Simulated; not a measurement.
PBE against B3LYP (VWN5) for ZrF4, multiplicity 3 (an excited state with a distorted, C2v structure). Each level is taken at its own relaxed geometries (where no basis is named, def2-TZVP with def2 ECPs; DFT functionals carry a dispersion term only where D3 is named).

The structure compared is the lowest at B3LYP (VWN5) among those that both levels reach and that pass the checks made (modes over 15 cm⁻¹, clear bonding, no singlet with degenerate open orbitals and, where defined, T1 under 0.022 for singlets or 0.03 for open shells and <S²> within 0.1 of the pure value). Its geometry at B3LYP (VWN5):

```xyz
5

Zr     0.2087    -0.2643    -0.1312
F      2.0525     0.0361    -0.5275
F     -1.1209     1.3825    -0.3453
F     -0.4937    -2.0096    -0.4587
F     -0.6465     0.8551     1.4626
```
Charge 0, spin multiplicity 3.

| quantity | PBE | B3LYP (VWN5) | PBE − B3LYP (VWN5) |
|---|---|---|---|
| shortest F–Zr bond (Å) | 1.907 | 1.910 | -0.002 |
| longest F–Zr bond (Å) | 2.127 | 2.127 | 0.000 |
| highest mode (cm⁻¹) | 659 | 664 | -5 |
| harmonic zero-point energy (kcal/mol) | 4.20 | 4.24 | -0.05 |

The ab initio and DFT runs are unrestricted. Only some starts were tried; other isomers or loose complexes may lie lower. Modes are matched by rank, not by symmetry. 

B3LYP (VWN5) is itself an approximate functional, so these are differences between two approximations. Differences are taken before rounding.
Like structures have the same bonds, angles within 12° and torsions within 30°; open shells and d-metal species must also agree within 0.045 Å and 12 % in the top mode, and such a diatomic may not be both longer by over 0.015 Å and stiffer by over 3 % at one level, to screen out the grossest mismatches of electronic state.
Spin–orbit coupling is left out, which matters for heavy atoms. The multiplicity was held at 3; the ground state of ZrF4, a d⁰ molecule, is the tetrahedral closed-shell singlet, which is not compared here.
Bonds are judged by distance (1.2 times the sum of covalent radii, 1.32 for bridging hydrogen, 1.5 where pieces are held stiffly; atoms across a flat four-ring of two O, N, S or halogen bridges, and doubly bridged s-block atoms, are not joined).
